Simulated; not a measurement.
Md2+, 99 electrons, occupied as [Rn] 5f11 6d2 (not the ground configuration). Calculated with a radial shooting solver on a logarithmic mesh with Libxc functionals: scalar-relativistic Kohn-Sham, r2SCAN, spin-polarised, spherical densities, finite nucleus; open shells are filled with parallel spins first (spin-orbit coupling, left out, can overturn this in heavy ions); meta-GGA in the generalised Kohn-Sham scheme; Fermi nuclear charge, rms radius 5.89 fm (estimated from 0.836 A^(1/3) + 0.57 fm).

X-ray form factor f0, the Fourier transform of the density (f0(0) = 99):

sin(theta)/lambda (1/angstrom),f0 (electrons)
0.05,97.958
0.1,95.086
0.15,90.978
0.2,86.252
0.25,81.375
0.3,76.640
0.4,68.138
0.5,61.098
0.6,55.292
0.8,46.274
1,39.604
1.25,33.322
1.5,28.315
2,20.623

Time and hardware: the run behind this needed 0.3 s (wall time) on one thread (processor not recorded).
